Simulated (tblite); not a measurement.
Species: C4H11B2BrO.
Numbering: `[CH3:1][B:2]([O:3][BH:4][Br:5])[CH:6]([CH3:7])[CH3:8]` (hydrogens: H9, H10, H11 on C1; H12 on B4; H13 on C6; H14, H15, H16 on C7; H17, H18, H19 on C8)

Computed with GFN2-xTB (tblite), gas phase: L-BFGS steps from a force-field or distance-geometry start until the largest atomic force falls under 0.01 eV/Å.

Step 32: E = -677.8630 eV
```
atom  x, y, z in Å  |  force x, y, z in eV/Å
C1      0.0062    2.0353    0.0720   -0.085  -0.077   0.076
B2      0.5303    0.5354    0.1026    0.076  -0.050  -0.032
O3      1.8111    0.3103   -0.2602   -0.020   0.116  -0.004
B4      2.9802   -0.0852   -0.6589   -0.058  -0.003   0.055
Br5     3.3064   -1.9317   -1.0153   -0.061   0.091  -0.071
C6     -0.4254   -0.7208    0.3907   -0.050   0.007   0.002
C7     -1.5742   -0.5506    1.3802   -0.163   0.029   0.112
C8     -1.0312   -1.0249   -0.9928   -0.049  -0.068  -0.100
H9      0.8042    2.7544    0.2567   -0.093  -0.066  -0.046
H10    -0.4532    2.2957   -0.8797    0.113  -0.055  -0.084
H11    -0.7729    2.1739    0.8123   -0.028   0.143   0.147
H12     3.8778    0.6686   -0.8041    0.079  -0.109   0.066
H13     0.1472   -1.6031    0.6996    0.032   0.033  -0.044
H14    -1.2194   -0.3989    2.3937    0.115   0.063   0.066
H15    -2.2173   -1.4268    1.3836    0.075  -0.189  -0.012
H16    -2.2116    0.2829    1.1089    0.031   0.223  -0.052
H17    -1.6596   -0.1996   -1.3236    0.080   0.029  -0.020
H18    -0.2495   -1.1951   -1.7281   -0.025  -0.015  -0.081
H19    -1.6589   -1.9109   -0.9451    0.031  -0.102   0.022
```

Step 33: E = -677.8746 eV
```
atom  x, y, z in Å  |  force x, y, z in eV/Å
C1     -0.0078    2.0463    0.0765   -0.055  -0.170   0.065
B2      0.5280    0.5422    0.0858    0.049   0.054  -0.043
O3      1.8102    0.3292   -0.2778   -0.017   0.095   0.016
B4      2.9797   -0.1003   -0.6439   -0.058   0.129   0.018
Br5     3.2799   -1.9379   -1.0403   -0.080   0.055  -0.067
C6     -0.4183   -0.7227    0.3776    0.028   0.061   0.032
C7     -1.5575   -0.5448    1.3748   -0.165   0.065   0.083
C8     -1.0338   -1.0408   -0.9965   -0.039  -0.044  -0.063
H9      0.7880    2.7696    0.2708   -0.172  -0.136  -0.058
H10    -0.4748    2.3191   -0.8704    0.144  -0.071  -0.016
H11    -0.7864    2.1601    0.8251    0.044   0.163   0.085
H12     3.8949    0.6419   -0.7479    0.071  -0.149   0.085
H13     0.1669   -1.5952    0.6853    0.034  -0.021  -0.013
H14    -1.1988   -0.3810    2.3845    0.126   0.039   0.077
H15    -2.2129   -1.4102    1.3879    0.086  -0.241  -0.002
H16    -2.1829    0.2913    1.0921   -0.046   0.278  -0.037
H17    -1.6662   -0.2195   -1.3243    0.049   0.064  -0.061
H18    -0.2576   -1.2133   -1.7363   -0.030  -0.034  -0.093
H19    -1.6605   -1.9249   -0.9305    0.028  -0.139  -0.006
```

Task: Estimate the geometry and energy of step 34. (The exact step hangs on the optimiser's Hessian estimate; all steps are aligned on step 33, rigid shifts and turns removed.)

Result: E = -677.8893 eV, largest force 0.295 eV/Å
```
atom  x, y, z in Å  |  force x, y, z in eV/Å
C1     -0.0248    2.0568    0.0851    0.039  -0.251   0.024
B2      0.5253    0.5501    0.0760   -0.040   0.138  -0.031
O3      1.8121    0.3540   -0.2753   -0.153   0.118   0.060
B4      2.9707   -0.1157   -0.6183    0.048   0.179  -0.072
Br5     3.2368   -1.9396   -1.0762   -0.104   0.009  -0.059
C6     -0.4098   -0.7275    0.3595    0.092   0.105   0.077
C7     -1.5374   -0.5383    1.3694   -0.108   0.107   0.006
C8     -1.0367   -1.0615   -1.0048   -0.007   0.005   0.012
H9      0.7687    2.7853    0.2813   -0.218  -0.190  -0.056
H10    -0.4927    2.3320   -0.8616    0.131  -0.072   0.022
H11    -0.8020    2.1586    0.8385    0.080   0.158   0.041
H12     3.8990    0.6097   -0.6846    0.170  -0.140   0.099
H13     0.1929   -1.5888    0.6611    0.013  -0.072   0.039
H14    -1.1654   -0.3567    2.3723    0.092  -0.005   0.041
H15    -2.2061   -1.3936    1.3971    0.114  -0.211   0.014
H16    -2.1415    0.3067    1.0680   -0.133   0.245   0.025
H17    -1.6711   -0.2419   -1.3276   -0.001   0.081  -0.109
H18    -0.2666   -1.2357   -1.7504   -0.045  -0.057  -0.086
H19    -1.6612   -1.9447   -0.9169    0.030  -0.147  -0.046
```

The energy changes by -0.0147 eV. The first-order estimate −F·Δx gives -0.0214 eV and the mean of the old and new forces, exact on a quadratic surface, -0.0148 eV. The step makes an angle of 78° with the force vector and moves no atom by more than 0.071 Å.

The cost below is that of the whole relaxation. Hardware: one thread of an Arm Neoverse V2, shared host with 96 logical CPUs at a one-minute load of 13. Cost: 1.2 s wall.
